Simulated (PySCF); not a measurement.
How methods differ on the ionisation energy of Cm⁸⁵⁺

Cm⁸⁵⁺ [Ne] 3s1 [3s1/2^1, M_J = 1/2] → Cm⁸⁶⁺ [Ne], as a difference of total energies. Calculation: PySCF 2.14, in an even-tempered Gaussian basis (17 s from 37 bohr⁻², ratio 2.4; 15 p from 48 bohr⁻², ratio 2.4; 4 d from 150 bohr⁻², ratio 2.6; 4 f from 230 bohr⁻², ratio 2.6); the two-component X2C-1e Hamiltonian. Correlated levels: 1s2 frozen; the 50 highest virtual spinors dropped. "Screened" scales the spin-orbit matrix elements by Boettger's factors to mimic the two-electron term; Breit and QED terms are absent.

```json
{"method": "GHF (spin-free)", "ionisation energy (eV)": "13567.8"}
{"method": "GMP2 (spin-free)", "ionisation energy (eV)": "13568.7"}
{"method": "GHF (screened spin-orbit)", "ionisation energy (eV)": "13564.2"}
{"method": "GMP2 (screened spin-orbit)", "ionisation energy (eV)": "13565.2"}
```

Breit and QED terms and the two-electron picture change are absent.

For comparison: 13550 ± 220 eV (theoretical estimate listed by NIST; NIST Atomic Spectra Database, ionization energies).
